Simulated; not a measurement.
Born–Oppenheimer molecular dynamics of H5OSn (7 atoms, charge 0, multiplicity 2). It starts at the highest image of a converged band. Of that band: Neighbouring images differ by up to 1.6 eV, so the band resolves the path poorly. A vibrational analysis at the climbing image gives one clearly imaginary mode, 2037i cm⁻¹: a first-order saddle point.

The calculation used UHF/def2-mTZVP.

```yaml
ensemble: NVE (velocity Verlet)
time_step: 0.5 fs
steps_asked: 200
starting_velocities_drawn_for: 300 K
seed: 2200
```

First frame:

```xyz
7
Properties=species:S:1:pos:R:3
Sn -0.004 -0.002 0.063
H -0.004 0.029 1.912
H 1.611 -0.023 -0.491
H -0.810 1.388 -0.513
H -0.818 -1.408 -0.473
O -0.021 0.025 3.287
H -0.468 -0.809 3.403
```

Task: What does the run give?

Result: The run went to its last step.

| Quantity | Value |
| --- | --- |
| steps done | 200 |
| time covered | 100 fs |
| mean temperature over the second half | 1739 K |
| spread of the potential energy over the second half | 68.2 meV per atom |
| mean potential energy of the second half above the start | -133.8 meV per atom |

The conserved energy wandered by up to 6.1 meV per atom (net -0.6 meV per atom), which is poor conservation. The kinetic energy rose, since the run started high on the potential surface and went downhill. It ends in pieces (H2O + H3Sn), so much of that is their flight and rotation, not heat. A run of 0.1 ps of so small a system gives no equilibrium averages.

Task: What happens to the structure?

Result: Between its relaxed ends the band would form H2–O6 and break Sn1–H2. These pairs go: H2–O6 1.37 → 0.80 Å, Sn1–H2 1.85 → 4.88 Å. In the last frame they stand as after the step (other bonds may differ from the relaxed reactants and products). These pairs come and go: their bonding changes 22 times, last at 97 of 100 fs, so the outcome isn't settled. It ends as H2O + H3Sn. Pairs count as bonded within 1.25 times the sum of covalent radii (0.12 Å more for H–H). The details hang on the random start.

Task: How do temperature and energy run in time?

Result: 
```csv
time (fs),T (K),potential energy less start (eV),conserved less start (meV/atom)
0,300,0.000,0.00
8.5,2083,-1.188,-5.14
17,1309,-0.650,0.28
25.5,695,-0.250,0.67
34,581,-0.176,0.79
42.5,638,-0.213,0.78
51,835,-0.340,0.76
59.5,1117,-0.524,0.56
68,1662,-0.879,0.25
76.5,1927,-1.054,-0.35
85,2531,-1.453,-1.52
93.5,2623,-1.519,-2.62
```

The run took 4.9 min on 1 thread of Arm Neoverse V2, with other jobs on the host, peak memory 0.15 GiB.
